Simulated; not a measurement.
Consider the redistribution: `C#[C][AlH][CH2]C` + `[F][Zr]([Cl])([Cl])[Br]` → `C[CH2][AlH][Br]` + `C#[C][Zr]([F])([Cl])[Cl]`.

Isolated molecules relaxed with PBE0-D4/def2-TZVP; ΔE leaves out vibrations. CCSD(T)/CBS is the MP2 limit (def2-TZVPP, def2-QZVPP) plus CCSD(T) − MP2 in def2-TZVPP, frozen cores. DFT in def2-TZVPP. B3LYP here is the variant with VWN-RPA as its local correlation; programs differ in this. def2 core potentials past Kr. For Br, Zr outer-core shells are correlated without core-valence functions, which leaves a few kJ/mol of doubt a bond. Scalar relativity is left out up to krypton. Each species was taken in one conformer, which may not be the lowest.

```csv
level,ΔE (kcal/mol)
B3LYP-D4,6.0
PBE0,5.7
HF/def2-TZVPP,5.3
MP2/def2-TZVPP,5.7
SCS-MP2/def2-TZVPP,5.4
CCSD/def2-TZVPP,5.2
CCSD(T)/def2-TZVPP,5.4
MP2/CBS(def2),6.3
```

**Question.** What does CCSD(T)/CBS give? (Estimate.)

**Answer.** The calculation gave: +6.0 kcal/mol. The listed levels differ from it by 0.0, -0.3, -0.7, -0.3, -0.6, -0.8, -0.6, 0.3 kcal/mol.

Largest T1 diagnostic among the species: 0.016.

CCSD(T)/CBS has its own doubt, a few kJ/mol and more with outer-core shells, so smaller differences from it don't rank the levels.

Wall-clock times of runs on species here (5 to 12 atoms): PBE0-D4/def2-TZVPP single point (4 runs), 1.6 to 4.4 s each; CCSD(T)/def2-TZVPP single point (4 runs), 36 s to 4.9 min each. They ran on 4 threads of Arm Neoverse V1 or Intel Xeon Platinum 8581C (where recorded). Some hosts were shared, and the program was a development build.
